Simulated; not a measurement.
Values are calculated unless marked as measured or tabulated.
Question: The actinium ion Ac+, 88 electrons, occupied as [Rn] 7s2. Level of theory: Dirac Kohn-Sham, AM05, spin-unpolarised, spherical densities, finite nucleus; Fermi nuclear charge, rms radius 5.6697 fm (a radial shooting solver on a logarithmic mesh with Libxc functionals). Some entries of the table are withheld. Estimate them.

orbital,occ.,eigenvalue (eV),<1/r> (bohr^-1),<r^2> (bohr^2)
1s1/2,2,-106689.4,115.5,0.0002877
2s1/2,2,-19684.38,(1),0.004261
2p1/2,2,-18979.39,(2),0.002953
2p3/2,4,-15733.78,(3),0.004122
3s1/2,2,-4912.778,10.59,0.02756
3p1/2,2,-4588.678,10.51,0.02482
3p3/2,4,-3847.715,8.645,0.03099
3d3/2,4,-3321.149,8.550,0.02336
3d5/2,6,-3168.122,8.162,0.02501
4s1/2,2,-1224.826,4.533,0.1290
4p1/2,2,-1079.756,(4),0.1291
4p3/2,4,-889.7179,(5),0.1578
4d3/2,4,(6),(7),0.1588
4d5/2,6,(8),(9),0.1682
4f5/2,6,-311.6235,3.180,0.1666
4f7/2,8,-302.7424,3.129,0.1714
5s1/2,2,-268.3546,1.983,0.5716
5p1/2,2,-213.5417,1.871,0.6280
5p3/2,4,-170.6927,1.635,0.7702
5d3/2,4,-90.5183,1.404,1.016
5d5/2,6,-84.3183,1.353,1.081
6s1/2,2,-47.4432,0.8280,2.851
6p1/2,2,-32.1265,0.7295,3.619
6p3/2,4,-25.2322,0.6360,4.606
7s1/2,2,-9.2235,0.3204,17.23

Answer: 
(1) 2s1/2 <1/r> (bohr^-1): 29.01
(2) 2p1/2 <1/r> (bohr^-1): 28.99
(3) 2p3/2 <1/r> (bohr^-1): 21.93
(4) 4p1/2 <1/r> (bohr^-1): 4.427
(5) 4p3/2 <1/r> (bohr^-1): 3.782
(6) 4d3/2 eigenvalue (eV): -654.9019
(7) 4d3/2 <1/r> (bohr^-1): 3.600
(8) 4d5/2 eigenvalue (eV): -619.6485
(9) 4d5/2 <1/r> (bohr^-1): 3.463

The run behind this took 0.16 s (wall time) on one thread (processor not recorded).
